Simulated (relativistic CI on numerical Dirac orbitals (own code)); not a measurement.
Slater and spin-orbit integrals, Ts CXVII

These numbers are calculated, not measured: Dirac equation for one electron, model QED (radiative potential, 1s self-energy scaled to tabulated hydrogen-like ionisation energies) (own radial code, finite nucleus).

Slater integrals F^k, G^k are unscaled and averaged over j, outside the closed core (none); ζ comes from projecting the Hamiltonian with its Breit term on Σ l·s of the shell.

- 2p: ζ(2p) = 8.7763e+07 cm⁻¹; <r>(2p) = 0.03502, <r^2>(2p) = 0.001568 (bohr units).
- 3p: ζ(3p) = 2.6076e+07 cm⁻¹; <r>(3p) = 0.09124, <r^2>(3p) = 0.009884 (bohr units).
- 3d: ζ(3d) = 3.0968e+06 cm⁻¹; <r>(3d) = 0.08426, <r^2>(3d) = 0.008197 (bohr units).

Averages of the first 10 configurations, taken without configuration mixing, which lowers the lowest level and can move excited configurations by several eV; other configurations of the list can lie among them:

| Configuration | Parity | States | Average energy above the lowest level (eV) |
| --- | --- | --- | --- |
| 1s | even | 2 | 0 |
| 2s | even | 2 | 176750 |
| 2p | odd | 6 | 186966 |
| 3s | even | 2 | 214524 |
| 3p | odd | 6 | 217570 |
| 3d | even | 10 | 219753 |
| 4s | even | 2 | 226980 |
| 4p | odd | 6 | 228232 |
| 4d | even | 10 | 229138 |
| 4f | odd | 14 | 229409 |

A run of the calculation behind this took 1.2 s of wall time on one thread (processor not recorded).
